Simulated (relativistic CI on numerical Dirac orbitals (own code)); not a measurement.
A reference radial Dirac CI calculation of Bh⁺ gave the lowest total energy -41655.44957 Ha in 12 SCF steps, from this input:

```
atom Bh  Z=107  charge=1  electrons=106
nucleus A=270  rms_radius_fm=5.9733
hamiltonian dirac-coulomb  breit=on  qed=on  c_scale=1
orbitals kli  potential=per-configuration
slater_scale 1
correlation none
mixing on
grid step=0.0125 r_max=161.8
scf mixing=0.4 start=green max_iterations=150 tolerance=2e-08 node_fill=0.05
configurations
  [Rn] 5f14 6d4 7s2
end
```

One setting was then changed, and the output read:

```
SCF 1: [Rn] 5f14 6d4 7s2
 iter      energy (Ha)   residual   last orbital (Ha)
    1    -37659.195783   1.72e+00     -0.74211
    2    -37671.318295   5.35e-01     -0.52841
    3    -37672.094860   2.38e-01     -0.49133
    4    -37672.247264   5.24e-02     -0.49934
    5    -37672.242457   5.84e-03     -0.49389
    6    -37672.243513   5.96e-04     -0.49360
    7    -37672.243648   3.95e-04     -0.49330
    8    -37672.243586   4.15e-05     -0.49326
    9    -37672.243579   3.82e-05     -0.49325
   10    -37672.243584   5.60e-07     -0.49325
   11    -37672.243584   5.25e-07     -0.49325
   12    -37672.243584   7.11e-09     -0.49325
orbital energies (Ha): 5f5/2 -2.2264  5f7/2 -2.1853  6s -2.8324  6p1/2 -1.9755  6p3/2 -1.8191  7s -0.4933  6d3/2 -0.6321  6d5/2 -0.6141
configuration averages (Ha): Dirac-Coulomb, Breit, QED
  6d4                         -37672.243584   14.010021   21.723078
levels: no., configuration, term, J, E (cm-1), weight
   1 6d4                    5D   0                0.0  0.95
   2 6d4                    5D   1              632.2  0.97
   3 6d4                    5D   2             1617.8  0.98
   4 6d4                    5D   3             2788.1  0.98
   5 6d4                    5D   4             4066.3  0.97
   6 6d4                    3P   0            14257.6  0.88
   7 6d4                    3H   4            14872.6  0.78
   8 6d4                    3H   5            16325.8  0.89
   9 6d4                    3P   1            17031.0  0.95
  10 6d4                    3H   6            17380.1  0.93
  11 6d4                    3G   3            17514.9  0.50
  12 6d4                    3F   2            18053.4  0.95
  13 6d4                    3F   4            18654.9  0.58
  14 6d4                    3P   2            20504.2  0.88
lowest total energy -37636.620880 Ha
end: converged
```

Task: Which setting was changed?
A. configuration list
B. SCF mixing
C. grid step
D. speed of light

Result: D. The speed of light × 2.
